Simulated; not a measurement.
Cost and result for the atomization energy of `[F][Al]1[SiH2]C[SiH2]1` (11 atoms, 11 bonds).

```xyz
11

F     0.592    0.819    3.397
Al    0.326    0.520    1.797
Si   -1.492    0.338    0.167
C    -0.215   -0.597   -0.900
Si    1.514   -0.118   -0.248
H    -2.777   -0.398    0.336
H    -1.807    1.654   -0.466
H    -0.353   -1.670   -0.724
H    -0.335   -0.416   -1.971
H     2.020    1.073   -0.993
H     2.526   -1.203   -0.394
```

Total charge 0; spin multiplicity 1. Geometry: relaxed with PBE0-D4/def2-TZVP. Program: an electronic-structure code. All runs use 4 threads of an Arm Neoverse V1 on a shared host. Times are those of one run each, without the atoms' runs, and a repeat can differ threefold. Electronic energies, without spin–orbit coupling; frozen cores. CCSD(T)/CBS adds CCSD(T) − MP2 in def2-TZVPP to the MP2 limit, and its time is that of the two runs behind it. T1 = 0.014. B3LYP takes the VWN-RPA correlation (the form of Gaussian; ORCA's B3LYP/G).

CCSD(T)/CBS is a level of theory with its own doubt, some kJ/mol a heavy atom from the limit and from the frozen cores, so smaller differences don't rank the functionals.

| level | functions | wall time | atomization (kcal/mol) | difference from CCSD(T)/CBS | per bond |
| --- | --- | --- | --- | --- | --- |
| PBE-D4/def2-TZVPP (with forces) | 272 | 3.2 s | 882.1 | 1.5 | 0.1 |
| PBE0-D4/def2-TZVPP | 272 | 4 s | 874.2 | -6.4 | -0.6 |
| r2SCAN-D4/def2-TZVPP (with forces) | 272 | 6.5 s | 881.9 | 1.3 | 0.1 |
| B3LYP-D4/def2-TZVPP (with forces) | 272 | 6.5 s | 873.2 | -7.4 | -0.7 |
| B2PLYP/def2-TZVPP | 272 | 7 s | 864.3 | -16.3 | -1.5 |
| ωB97X-V/def2-TZVPP | 272 | 11 s | 885.0 | 4.4 | 0.4 |
| ωB97M-V/def2-TZVPP (with forces) | 272 | 15 s | 878.3 | -2.3 | -0.2 |
| MP2/def2-QZVPP | 504 | 28 s | 879.3 | -1.3 | -0.1 |
| CCSD(T)/def2-TZVPP | 272 | 2.9 min | 856.8 | -23.8 | -2.2 |
| CCSD(T)/CBS(def2) | – | 3.3 min | 880.6 | 0.0 | 0.0 |

The D4 term adds +10.6 kcal/mol with B3LYP and +5.6 kcal/mol with PBE0; it sums over pairs of atoms, weighted by their polarisabilities, and B3LYP, whose exchange is more repulsive, gets the larger term. From PBE to PBE0 (25 % exact exchange), in def2-TZVPP and without D4, the atomization energy moves by −7.0 kcal/mol: exact exchange takes away binding that semilocal exchange gives to molecules. In def2-TZVPP, CCSD(T) changes the Hartree–Fock value by +197.3 kcal/mol (the triples alone add +11.6 kcal/mol) and MP2 changes it by +205.5 kcal/mol; breaking electron pairs costs correlation energy, which Hartree–Fock lacks.
